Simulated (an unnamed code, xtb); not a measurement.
Bond length: GFN2-xTB against PBE0 for 6 species with C–Ge bonds (Å; each level at its own relaxed geometries; xtb for GFN2-xTB; the unnamed code for the rest; where no basis is named, def2-TZVP; DFT functionals carry a dispersion term only where D3 is named).

```tsv
species	quantity	GFN2-xTB	PBE	PBE0	GFN2-xTB − PBE0
C2H4Ge (SMILES [CH]1=[CH][GeH2]1), singlet	mean C–Ge bond	1.903	1.930	1.911	-0.008
[C4H11Ge]+ (SMILES C[C+](C)[CH2][GeH3]), singlet	mean C–Ge bond	2.123	2.140	2.122	+0.002
C2H8Ge2 (SMILES C=[CH][GeH2][GeH3]), singlet	mean C–Ge bond	1.951	1.954	1.941	+0.009
C3H10Ge (SMILES C[CH](C)[GeH3]), singlet	mean C–Ge bond	1.990	1.989	1.971	+0.019
Ge(Me)4 (SMILES [CH3][Ge]([CH3])([CH3])[CH3]), singlet	mean C–Ge bond	1.987	1.976	1.961	+0.027
Ge(Me)3Cl (SMILES [CH3][Ge]([CH3])([CH3])[Cl]), singlet	mean C–Ge bond	1.993	1.964	1.947	+0.046
```

Over these rows GFN2-xTB lies above PBE0 in 5 and below it in 1. Mean signed difference +0.016 Å (median +0.014), mean absolute 0.018 Å. Range: -0.008 (C2H4Ge (SMILES [CH]1=[CH][GeH2]1), singlet) to +0.046 (Ge(Me)3Cl (SMILES [CH3][Ge]([CH3])([CH3])[Cl]), singlet); nearest: [C4H11Ge]+, singlet. This ion is the β-germyl carbocation (CH3)2C(+)–CH2–GeH3, whose C–Ge bond is lengthened by hyperconjugation with the cationic carbon.

PBE0 is itself an approximate functional, so these are differences between two approximations. How the rows were picked: each rests on the lowest structure that PBE0 found for a species, here main-group singlets alone whose bonds of this kind lie within 0.06 Å of each other, and only if it has the bonds drawn (isomer and cluster sets apart). 10 such values of this class stand on points that pass the checks (modes over 15 cm⁻¹, clear bonding, no singlet with degenerate open orbitals and, where defined, T1 under 0.022 for singlets or 0.03 for open shells and <S²> within 0.1 of the pure value); species with a large T1 in CCSD(T) are not taken. For 9 of them GFN2-xTB reaches like points (same bonds, angles within 12°, torsions within 30°, angle sums at three-coordinate atoms within 8°) that pass too; the other 1 are left out, so the spread may be understated. These 6, one a species, are a random draw from those not tabulated elsewhere. Differences are taken before rounding.

C2H4Ge (SMILES [CH]1=[CH][GeH2]1), singlet, C3H10Ge (SMILES C[CH](C)[GeH3]), singlet: The multiplicity was held at 1; other spin states were not compared, and one may lie lower.
